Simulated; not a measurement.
Reactions of C8H18 (`CCCCC(C)(C)C`).

Computed with an electronic-structure code on PBE0-D4/def2-TZVP structures; ΔE is electronic, products minus reactants. CCSD(T)/CBS adds triple-zeta CCSD(T) − MP2 to the extrapolated MP2 energy (def2 sets, frozen cores). This one scheme is used for every species. Each species was taken in one conformer, which may not be the lowest.

Question: Order these by ΔE at CCSD(T)/CBS, lowest first. (Estimate.)
A. `CCCCC(C)(C)C` + `CCCCO` → `CCCCOC(C)(C)C` + `CCCC`
B. `CCCCC(C)(C)C` + `[OH][Al]([OH])[O][SiH3]` → `C[O][Al]([OH])[O][SiH3]` + `CCCC(C)(C)C`
C. `CCCCC(C)(C)C` + ethylene → `C=CCCCC` + `CC(C)C`

Answer: C (-2.9 kJ/mol), A (+17.8 kJ/mol), B (+63.7 kJ/mol).

Largest T1 diagnostic: 0.012, for `[OH][Al]([OH])[O][SiH3]`.

Wall-clock times of runs on species here: PBE0-D4/def2-TZVP vibrational analysis (5 runs), 12 s to 3.7 min each. They ran on 2 to 4 threads of various AMD EPYC, Arm Neoverse and Intel Xeon processors (where recorded), plus one NVIDIA H100 GPU for one of the runs. Some shared hosts and GPUs; development build.
